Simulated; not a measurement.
The numbers below are computed, except where a source is named.
Hs13+, configuration [Xe] 4f14 5d10 5f9 6s1.75 6p6 7p0.25 (fractional occupations, a model configuration). Level of theory: Dirac Kohn-Sham, PBE, spin-unpolarised, spherical densities, point nucleus; open shells fill j = l - 1/2 first (a radial shooting solver on a logarithmic mesh with Libxc functionals).

Unscreened Slater integrals over Kohn-Sham orbitals (eV). Large and small components are both included. Empty in this configuration: 6d3/2.

\begin{tabular}{lr}
integral & value \\ \hline
F0(7p1/2,7p1/2) & 13.433 \\
F0(7p1/2,6p3/2) & 15.595 \\
G2(7p1/2,6p3/2) & 1.8554 \\
F0(7p1/2,5f7/2) & 16.884 \\
G4(7p1/2,5f7/2) & 1.1121 \\
F0(7p1/2,5f5/2) & 16.925 \\
G2(7p1/2,5f5/2) & 1.1375 \\
F0(7p1/2,6d3/2) & 15.157 \\
G1(7p1/2,6d3/2) & 3.2942 \\
F0(6p3/2,6p3/2) & 21.166 \\
F2(6p3/2,6p3/2) & 11.694 \\
F0(6p3/2,5f7/2) & 24.547 \\
F2(6p3/2,5f7/2) & 10.159 \\
G2(6p3/2,5f7/2) & 4.3766 \\
G4(6p3/2,5f7/2) & 3.6722 \\
F0(6p3/2,5f5/2) & 24.644 \\
F2(6p3/2,5f5/2) & 10.041 \\
G2(6p3/2,5f5/2) & 4.1648 \\
G4(6p3/2,5f5/2) & 3.5255 \\
F0(6p3/2,6d3/2) & 19.848 \\
F2(6p3/2,6d3/2) & 10.734 \\
G1(6p3/2,6d3/2) & 13.257 \\
G3(6p3/2,6d3/2) & 8.5178 \\
F0(5f7/2,5f7/2) & 33.285 \\
F2(5f7/2,5f7/2) & 17.181 \\
F4(5f7/2,5f7/2) & 11.551 \\
F6(5f7/2,5f7/2) & 8.6249 \\
F0(5f7/2,5f5/2) & 33.579 \\
F2(5f7/2,5f5/2) & 17.315 \\
F4(5f7/2,5f5/2) & 11.639 \\
G2(5f7/2,5f5/2) & 17.266 \\
G4(5f7/2,5f5/2) & 11.611 \\
G6(5f7/2,5f5/2) & 8.6696 \\
F0(5f7/2,6d3/2) & 22.387 \\
F2(5f7/2,6d3/2) & 8.3281 \\
G3(5f7/2,6d3/2) & 2.8398 \\
G5(5f7/2,6d3/2) & 2.3560 \\
F0(5f5/2,5f5/2) & 33.883 \\
F2(5f5/2,5f5/2) & 17.466 \\
F4(5f5/2,5f5/2) & 11.742 \\
F0(5f5/2,6d3/2) & 22.463 \\
F2(5f5/2,6d3/2) & 8.2160 \\
G1(5f5/2,6d3/2) & 2.8341 \\
G3(5f5/2,6d3/2) & 2.7285 \\
F0(6d3/2,6d3/2) & 18.815 \\
F2(6d3/2,6d3/2) & 10.321 \\
\end{tabular}

Cost: the calculation behind this took 0.33 s (wall time) on one thread (processor not recorded).
